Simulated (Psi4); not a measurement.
Here is a job for Psi4.
```
memory 2 GB

molecule {
0 2
  C    -1.36117832   -0.26974965    0.13237859
  C     0.00579222    0.10746035   -0.00938527
  O     0.41203326    1.24989483   -0.13701374
  O     0.85181276   -0.94705890    0.00975486
  H    -1.62384014   -1.30516767    0.23952430
  H    -2.11821760    0.49114534    0.13041341
  H     1.76360616   -0.63492926   -0.08982650
}

set basis sto-3g
set reference uhf

energy('mp2')
print_variables()
```

Q: What does this run give for the MP2 correlation energy, SCF-reference <S^2>, nuclear repulsion energy, number of basis functions, total energy?

A: 
| Property | Result |
|---|---|
| MP2 correlation energy | -0.1507 Eh |
| SCF-reference <S^2> | 1.017 |
| nuclear repulsion energy | 113.9612 Eh |
| number of basis functions | 23 |
| total energy | -224.3337 Eh |

These values belong to the state on which the SCF converged, which isn't shown to be the lowest.
